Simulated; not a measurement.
Neutral rutherfordium, configuration [Rn] 5f14 6d2 7s2. Calculated with a radial shooting solver on a logarithmic mesh with Libxc functionals: Dirac Kohn-Sham, PBE, spin-unpolarised, spherical densities, point nucleus; open shells fill j = l - 1/2 first.

Radial electron density D(r) = 4 pi r^2 rho(r):

r (bohr),D(r) (e/bohr)
0.001743,84.30
0.002045,97.38
0.0024,111.3
0.002817,125.5
0.003305,139.5
0.003879,152.5
0.004552,163.5
0.005342,171.4
0.006219,175.4
0.007298,175.5
0.008564,171.3
0.01005,164.3
0.01179,156.4
0.01384,150.9
0.01624,150.9
0.01906,158.3
0.02237,172.7
0.02625,190.0
0.0308,203.7
0.03614,207.1
0.04242,198.0
0.04978,181.9
0.05841,170.5
0.06855,174.0
0.08044,191.0
0.0944,206.2
0.1108,201.4
0.13,174.6
0.1526,146.0
0.179,138.5
0.2101,151.0
0.2465,157.2
0.2893,136.6
0.3395,98.47
0.3984,68.74
0.4676,58.99
0.5487,59.04
0.6439,55.34
0.7556,45.48
0.8867,34.33
1.032,25.55
1.211,18.28
1.422,12.37
1.668,7.780
1.958,4.683
2.297,2.892
2.696,1.929
3.164,1.344
3.713,0.8947
4.357,0.5286
5.113,0.2669
6,0.1137
7.041,0.04033
8.263,0.01173
9.697,0.002768
11.38,0.0005304

D(r) has 5 maxima, at r = 0.00674, 0.0347, 0.0990, 0.239, 0.540 bohr, and minima at 0.0150, 0.0613, 0.173, 0.491 bohr, inside which lie 2.15, 10.70, 30.41, 64.08 electrons.

Timing: the calculation behind this took 0.34 s (wall time) on one thread (processor not recorded).
